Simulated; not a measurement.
Isoelectronic series with 53 electrons, each ion in its NIST ground configuration. Method: scalar-relativistic Kohn-Sham, r2SCAN, spin-unpolarised, spherical densities, finite nucleus; meta-GGA in the generalised Kohn-Sham scheme; Fermi nuclear charge, rms radius of each element as measured or else 0.836 A^(1/3) + 0.57 fm; computed with a radial shooting solver on a logarithmic mesh with Libxc functionals. Total energies (hartree) and mean radii <r> (bohr) (* marks an orbital that is empty in some or all of the ions):

ion        configuration  E (hartree)     5p*     5s*      4d      4p
I      [Kr] 4d10 5s2 5p5  -7117.11262   2.462   1.984  0.9212  0.7926
Ce5+   [Kr] 4d10 5s2 5p5   -8855.9543   1.603   1.445  0.7356  0.6712
Eu10+  [Kr] 4d10 4f5 5s2  -10816.7953   1.326   1.216  0.6414  0.5948
Er15+      [Kr] 4d10 4f7  -13011.3404   1.107   1.027  0.5590  0.5282
Ta20+      [Kr] 4d10 4f7  -15447.7154  0.9404  0.8797  0.4902  0.4708
Bi30+      [Kr] 4d10 4f7  -21083.0359  0.7260  0.6824  0.3931  0.3847
Ra35+      [Kr] 4d10 4f7  -24309.5090  0.6520  0.6122  0.3576  0.3517

Estimate the row of Pt25+ ([Kr] 4d10 4f7).

Answer. E (hartree) -18134.0908; 5p* 0.8190; 5s* 0.7691; 4d 0.4363; 4p 0.4237.

Run times: 8 timed runs behind this needed 0.1 to 0.12 s of wall time each (median 0.11 s), on one thread (processor not recorded).
